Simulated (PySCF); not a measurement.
Ionisation energy of Rn⁺ by level of theory

Rn⁺ [Xe] 4f14 5d10 6s2 6p5 (2P) → Rn²⁺ [Xe] 4f14 5d10 6s2 6p4 (3P), as a difference of total energies. Calculation: PySCF 2.14, in aug-cc-pVDZ-PP with ECP60MDF; scalar relativity through the core potential. Correlated levels: valence: 5s2 5p6 5d10 frozen. The calculations carry no spin-orbit coupling.

| method | ionisation energy (eV) |
| --- | --- |
| UHF | 18.879 |
| MP2 (valence) | 19.358 |
| SCS-MP2 (valence) | 19.341 |
| CCSD (valence) | 19.368 |
| CCSD(T) (valence) | 19.377 |
| CCSDT (valence) | 19.378 |

Task: How much does correlation contribute at CCSD(T) (valence)?

Result: 19.377 − (18.879) = 0.498 eV, measured against UHF.

Spin-orbit coupling is strong in these open shells (close to jj coupling). The scalar numbers leave it out and a first-order estimate fails, so it can dominate the gap to the real levels.

Errors of the correlated levels include the incompleteness of this basis and the frozen core.

For comparison: 18.99 ± 0.06 eV (theoretical estimate listed by NIST; NIST Atomic Spectra Database, ionization energies).
